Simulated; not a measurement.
Gas-phase electronic energies from the program, PBE0-D4/def2-TZVP geometries. CCSD(T)/CBS adds triple-zeta CCSD(T) − MP2 to the extrapolated MP2 energy (def2 sets, frozen cores). DFT in def2-TZVPP. B3LYP here is the variant with VWN-RPA as its local correlation; programs differ in this. HSE06 is defined as in plane-wave codes. Scalar relativity is left out up to krypton. One conformer a species, not always the lowest.

`C[N](C)[Zn][NH2]` + `CC(C)[Si]O` → `C[CH](C)[Zn][NH2]` + `CN(C)[Si]O`  (redistribution)

(1) Is it downhill or uphill in electronic energy at CCSD(T)/CBS, and by how much? (An estimate is asked.)

(2) What do these levels give: revPBE-D4, BLYP-D4, PBE0-D4, B3LYP-D4, r2SCAN0-D4, HSE06-D4, ωB97X-V, ωB97M-V, PBE0, r2SCAN0, CCSD/def2-SVP, CCSD(T)/def2-SVP? (Best estimate.)

Largest T1 diagnostic among the species: 0.015.

Results:

(1) Computed: Downhill: ΔE = -89.7 kJ/mol.

(2) Computed: revPBE-D4 -91.4, BLYP-D4 -94.1, PBE0-D4 -91.5, B3LYP-D4 -93.7, r2SCAN0-D4 -93.0, HSE06-D4 -91.5, ωB97X-V -88.0, ωB97M-V -91.8, PBE0 -91.9, r2SCAN0 -93.2, CCSD/def2-SVP -87.8, CCSD(T)/def2-SVP -89.7 kJ/mol.

Leaving LDA and LC-ωPBE aside and taking each functional with its dispersion term where it has one, the values spread over 6.1 kJ/mol, from BLYP-D4 to ωB97X-V.

Wall times of runs on species here (12 to 14 atoms): BLYP-D4/def2-TZVPP single point (4 runs), 1.1 to 4.1 s each; PBE0-D4/def2-TZVP vibrational analysis (4 runs), 86 s to 5.4 min each. They ran on 4 threads of various Arm Neoverse and Intel Xeon processors. The hosts were shared, and the program was a development build.
